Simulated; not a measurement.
Values are calculated unless marked as measured or tabulated.
Problem. The curium ion Cm3+, [Rn] 5f7. Code: a radial shooting solver on a logarithmic mesh with Libxc functionals. Model: non-relativistic Kohn-Sham, exchange-only PBE, spin-polarised, spherical densities, point nucleus. Every spin shell is full or empty, so the densities are truly spherical. Functionals are evaluated on that one density, not self-consistently. Rank these exchange functionals by their error against the exact value of the orbitals, and give that value: LDA, B88, PBEsol, revPBE, RPBE, PW91, OPTX, SOGGA, G96, APBE, TPSS, revTPSS, r2SCAN, Tao-Mo, TASK.

Solution. Exact: -461.878 hartree. From best to worst, with 100 (|E| - |E exact|)/|E exact| (equal figures are ties): PW91 +0.03, B88 +0.05, APBE +0.20, r2SCAN -0.23, RPBE -0.24, revPBE -0.27, G96 +0.47, TPSS -0.48, Tao-Mo -0.83, revTPSS -0.90, PBEsol -1.68, SOGGA -1.68, TASK -1.69, OPTX +2.10, LDA -3.51.

Time and hardware: the calculation behind this took 0.34 s of wall time on one thread (processor not recorded).
